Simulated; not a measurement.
Program: an electronic-structure code. Geometries: PBE0-D4/def2-TZVP. ΔE: electronic, gas phase. CCSD(T)/CBS is the MP2 limit (def2-TZVPP, def2-QZVPP) plus CCSD(T) − MP2 in def2-TZVPP, frozen cores. This one scheme is used for every species. Functionals use def2-TZVPP. B3LYP here is the variant with VWN-RPA as its local correlation; programs differ in this. def2 core potentials past Kr. For Sn outer-core shells are correlated without core-valence functions, which leaves a few kJ/mol of doubt a bond. One conformer a species, not always the lowest.

Consider the ligand exchange at the Sn–O bond: `C[O][Sn]([F])([F])[F]` + NH₃ → `[NH2][Sn]([F])([F])[F]` + CH₃OH.

`C[O][Sn]([F])([F])[F]`:

```xyz
9

C     0.169   -0.571    1.408
O     0.570    0.499    0.559
Sn   -0.071    0.615   -1.243
F     0.444   -0.871   -2.291
F     0.615    2.166   -2.057
F    -1.958    0.690   -1.328
H     0.651   -0.399    2.371
H     0.495   -1.542    1.022
H    -0.915   -0.588    1.559
```

NH₃:

Cartesian coordinates in Å:
```
N 0.134 0.173 0.177
H -0.455 0.681 -0.472
H 0.782 -0.374 -0.375
H -0.462 -0.480 0.670
```

`[NH2][Sn]([F])([F])[F]`:

Z-matrix (Å, degrees):
```
Sn
F 1 1.889
F 1 1.897 2 104.9
N 1 1.981 2 110.4 3 127.8
F 1 1.889 2 108.1 3 -111.3
H 4 1.013 1 112.7 2 179.0
H 4 1.013 1 112.6 2 -57.6
```

CH₃OH:

Z-matrix (Å, degrees):
```
C
O 1 1.409
H 1 1.097 2 112.4
H 1 1.090 2 107.0 3 -118.5
H 1 1.097 2 112.4 3 123.0
H 2 0.959 1 108.5 3 -61.6
```

```json
{"level": "PBE-D4", "ΔE (kcal/mol)": "1.5", "difference from CCSD(T)/CBS": "-0.3"}
{"level": "B3LYP-D4", "ΔE (kcal/mol)": "1.8", "difference from CCSD(T)/CBS": "0.0"}
{"level": "ωB97X-V", "ΔE (kcal/mol)": "1.4", "difference from CCSD(T)/CBS": "-0.4"}
{"level": "ωB97M-V", "ΔE (kcal/mol)": "1.0", "difference from CCSD(T)/CBS": "-0.8"}
{"level": "PBE-QIDH", "ΔE (kcal/mol)": "0.6", "difference from CCSD(T)/CBS": "-1.2"}
{"level": "PBE", "ΔE (kcal/mol)": "1.1", "difference from CCSD(T)/CBS": "-0.7"}
{"level": "revPBE", "ΔE (kcal/mol)": "1.3", "difference from CCSD(T)/CBS": "-0.5"}
{"level": "BLYP", "ΔE (kcal/mol)": "2.0", "difference from CCSD(T)/CBS": "0.2"}
{"level": "r2SCANh", "ΔE (kcal/mol)": "1.4", "difference from CCSD(T)/CBS": "-0.4"}
{"level": "r2SCAN0", "ΔE (kcal/mol)": "0.8", "difference from CCSD(T)/CBS": "-1.0"}
{"level": "BHLYP", "ΔE (kcal/mol)": "0.7", "difference from CCSD(T)/CBS": "-1.1"}
{"level": "CAM-B3LYP", "ΔE (kcal/mol)": "1.0", "difference from CCSD(T)/CBS": "-0.8"}
{"level": "SCS-MP2/def2-TZVPP", "ΔE (kcal/mol)": "1.6", "difference from CCSD(T)/CBS": "-0.2"}
{"level": "CCSD(T)/def2-TZVPP", "ΔE (kcal/mol)": "1.4", "difference from CCSD(T)/CBS": "-0.4"}
{"level": "MP2/def2-QZVPP", "ΔE (kcal/mol)": "1.8", "difference from CCSD(T)/CBS": "0.0"}
{"level": "HF/CBS(def2)", "ΔE (kcal/mol)": "1.3", "difference from CCSD(T)/CBS": "-0.5"}
{"level": "CCSD(T)/CBS", "ΔE (kcal/mol)": "1.8", "difference from CCSD(T)/CBS": "0"}
```

Largest T1 diagnostic among the species: 0.015.

From PBE to PBE0 (25 % exact exchange), in def2-TZVPP and without D4, ΔE moves by −0.9 kcal/mol. Leaving LDA and LC-ωPBE aside and taking each functional with its dispersion term where it has one, the values, not all of them listed here, spread over 2.3 kcal/mol, from PBE-QIDH to B97M-V. LDA lies −1.1 kcal/mol from PBE without D4.

CCSD(T)/CBS has its own doubt, a few kJ/mol and more with outer-core shells, so smaller differences from it don't rank the levels.

Wall times of runs on species here (4 to 9 atoms): LC-wPBE/def2-TZVPP single point (2 runs), 0.75 to 1.8 s each on 2 to 4 threads; PBE0-D4/def2-TZVPP single point (4 runs), 0.46 to 3.2 s each on 2 to 4 threads; wB97X-V/def2-TZVPP single point (4 runs), 1.9 to 7 s each on 2 to 4 threads; PBE0-D4/def2-TZVP relaxation (4 runs), 2.4 to 25 s each on 2 to 4 threads; CCSD(T)/def2-QZVPP single point (2 runs), 10 to 87 s each on 2 threads; CCSD(T)/def2-TZVPP single point (4 runs), 1.6 s to 4.4 min each on 2 to 4 threads. They ran on AMD EPYC 7R13 or Arm Neoverse V2 (where recorded). Some hosts were shared, so the times are rough. The program was a development build.
